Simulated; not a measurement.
Method: PBE0-D3(BJ)/def2-SVP run with an electronic-structure code. No frequencies were computed at this level.

Input:
```yaml
crystal:
  periodic: [false, false, false]
  atoms:
    - { symbol: C, position_ang: [2.852039, -0.802796, 0.346124] }
    - { symbol: C, position_ang: [3.365306, 0.365804, -0.081881] }
    - { symbol: Ga, position_ang: [1.733343, 1.473316, -0.50358] }
    - { symbol: C, position_ang: [0.534509, -0.071436, 0.059852] }
    - { symbol: C, position_ang: [-0.884791, -0.167321, 0.085177] }
    - { symbol: C, position_ang: [-1.760803, 0.825944, -0.280064] }
    - { symbol: C, position_ang: [-3.111976, 0.459429, -0.156261] }
    - { symbol: C, position_ang: [-3.26534, -0.811933, 0.302425] }
    - { symbol: S, position_ang: [-1.76353, -1.592775, 0.595213] }
    - { symbol: C, position_ang: [1.408492, -1.03843, 0.422632] }
    - { symbol: H, position_ang: [3.478673, -1.632616, 0.657146] }
    - { symbol: H, position_ang: [4.437189, 0.51017, -0.127359] }
    - { symbol: H, position_ang: [1.416292, 2.941646, -1.053185] }
    - { symbol: H, position_ang: [-1.412118, 1.790051, -0.626402] }
    - { symbol: H, position_ang: [-3.935996, 1.107735, -0.39608] }
    - { symbol: H, position_ang: [-4.175777, -1.346205, 0.489409] }
    - { symbol: H, position_ang: [1.084491, -2.010579, 0.779206] }
basis:
  gaussian: { orbitals: def2-svp }
hamiltonian:
  xc: pbe0
  dispersion: d3bj
relax:
  max_steps: 150
```

Output:

```
Functional definition: PBE0
2232 factors; integrals over basis functions are off by at most 3.8e-4 eV
mean field evaluation 1: about -71569.6167 eV, gradient 7.5e1 eV
mean field evaluation 2: about -71545.9398 eV, gradient 1.2e2 eV
mean field evaluation 4: about -71584.5303 eV, gradient 9.2e0 eV
mean field evaluation 8: about -71584.7986 eV, gradient 3.0e-1 eV
mean field evaluation 16: about -71584.7989 eV, gradient 5.0e-4 eV
mean field -71584.79889372 eV, -2630.6928374249 hartree, gradient 3.9e-5 eV, S^2 0.000000; 0 other end points of the search recorded, 0 dependent functions left out
reference -71584.79893024 eV, -2630.6928387669 hartree; 51, 51 occupied and 146, 146 virtual orbitals, 2232 factors
relax step   1: F+E_penalty+E_count = -71585.31265492 eV  Δ(F+E_penalty+E_count) = +0.000e0 eV  max|allowed force component| = 8.600e-1 eV/Å  Δτ_max = 0.0000 Å  (32 SCF iters, accepted)
these checks for a lower state are left out or cut short: starts, cluster_reference, orbital_swaps, neighbouring_geometries, increment
2232 factors; integrals over basis functions are off by at most 3.8e-4 eV
mean field -71584.89072119 eV, -2630.6962120219 hartree, gradient 1.1e-5 eV, S^2 0.000000; 0 other end points of the search recorded, 0 dependent functions left out
reference -71584.89075773 eV, -2630.6962133649 hartree; 51, 51 occupied and 146, 146 virtual orbitals, 2232 factors
relax step   2: F+E_penalty+E_count = -71585.40360577 eV  Δ(F+E_penalty+E_count) = -9.095e-2 eV  max|allowed force component| = 2.900e-1 eV/Å  Δτ_max = 0.0700 Å  (34 SCF iters, accepted)
these checks for a lower state are left out or cut short: starts, cluster_reference, orbital_swaps, neighbouring_geometries, increment
2232 factors; integrals over basis functions are off by at most 3.8e-4 eV
mean field evaluation 32: about -71584.8989 eV, gradient 3.1e-4 eV
mean field -71584.89891982 eV, -2630.6965133162 hartree, gradient 1.0e-5 eV, S^2 0.000000; 0 other end points of the search recorded, 0 dependent functions left out
reference -71584.89895637 eV, -2630.6965146593 hartree; 51, 51 occupied and 146, 146 virtual orbitals, 2232 factors
relax step   3: F+E_penalty+E_count = -71585.41205344 eV  Δ(F+E_penalty+E_count) = -8.448e-3 eV  max|allowed force component| = 7.083e-2 eV/Å  Δτ_max = 0.0230 Å  (34 SCF iters, accepted)
these checks for a lower state are left out or cut short: starts, cluster_reference, orbital_swaps, neighbouring_geometries, increment
2232 factors; integrals over basis functions are off by at most 3.8e-4 eV
mean field -71584.89917857 eV, -2630.6965228251 hartree, gradient 2.6e-5 eV, S^2 0.000000; 0 other end points of the search recorded, 0 dependent functions left out
reference -71584.89921512 eV, -2630.6965241684 hartree; 51, 51 occupied and 146, 146 virtual orbitals, 2232 factors
relax step   4: F+E_penalty+E_count = -71585.41219016 eV  Δ(F+E_penalty+E_count) = -1.367e-4 eV  max|allowed force component| = 3.257e-2 eV/Å  Δτ_max = 0.0044 Å  (27 SCF iters, accepted)
these checks for a lower state are left out or cut short: starts, cluster_reference, orbital_swaps, neighbouring_geometries, increment
2232 factors; integrals over basis functions are off by at most 3.8e-4 eV
mean field -71584.89930548 eV, -2630.6965274891 hartree, gradient 2.7e-5 eV, S^2 0.000000; 0 other end points of the search recorded, 0 dependent functions left out
reference -71584.89934204 eV, -2630.6965288324 hartree; 51, 51 occupied and 146, 146 virtual orbitals, 2232 factors
relax step   5: F+E_penalty+E_count = -71585.41230053 eV  Δ(F+E_penalty+E_count) = -1.104e-4 eV  max|allowed force component| = 9.860e-3 eV/Å  Δτ_max = 0.0034 Å  (26 SCF iters, accepted)
2232 factors; integrals over basis functions are off by at most 3.8e-4 eV
mean field evaluation 64: about -71584.8993 eV, gradient 4.0e-4 eV
mean field -71584.89930548 eV, -2630.6965274891 hartree, gradient 2.7e-5 eV, S^2 0.000000; 1 other end points of the search recorded, 0 dependent functions left out
reference -71584.89934204 eV, -2630.6965288324 hartree; 51, 51 occupied and 146, 146 virtual orbitals, 2232 factors
Total energy: -71585.41233708 eV, -2630.7153810525 hartree
Atom 0 at     2.878921    -0.811710     0.348867 Å, force    -0.008415    -0.001718    -0.000421 eV/Å
Atom 1 at     3.350740     0.378098    -0.086929 Å, force    -0.007672     0.002057    -0.000960 eV/Å
Atom 2 at     1.746221     1.427798    -0.485693 Å, force    -0.001213     0.000112     0.000848 eV/Å
Atom 3 at     0.555336    -0.079099     0.062824 Å, force     0.005468     0.002117    -0.001596 eV/Å
Atom 4 at    -0.880891    -0.145483     0.077078 Å, force    -0.006437    -0.006208     0.003712 eV/Å
Atom 5 at    -1.772968     0.847818    -0.290021 Å, force     0.001399     0.001121    -0.000217 eV/Å
Atom 6 at    -3.133075     0.469543    -0.161030 Å, force     0.001281     0.005074    -0.004191 eV/Å
Atom 7 at    -3.276580    -0.812665     0.303884 Å, force     0.009860    -0.009295     0.005784 eV/Å
Atom 8 at    -1.759933    -1.564663     0.587466 Å, force     0.001791     0.003858    -0.002719 eV/Å
Atom 9 at     1.418780    -1.059312     0.430110 Å, force     0.004202     0.001912    -0.000431 eV/Å
Atom 10 at     3.543587    -1.629958     0.655293 Å, force    -0.000512    -0.002630     0.001532 eV/Å
Atom 11 at     4.423025     0.572128    -0.150965 Å, force     0.000472    -0.000699     0.000120 eV/Å
Atom 12 at     1.439278     2.862995    -1.018669 Å, force     0.000762    -0.000095     0.000310 eV/Å
Atom 13 at    -1.437331     1.824543    -0.643060 Å, force    -0.003003     0.001474    -0.000648 eV/Å
Atom 14 at    -3.976234     1.117945    -0.402208 Å, force     0.000023     0.000189    -0.000333 eV/Å
Atom 15 at    -4.200275    -1.357597     0.495650 Å, force    -0.001480     0.004325    -0.001272 eV/Å
Atom 16 at     1.081401    -2.040377     0.789774 Å, force     0.003474    -0.001594     0.000482 eV/Å
Dipole moment:    -0.046605     0.094058    -0.034489 e Å
```

Cost: very roughly 100 core-seconds.
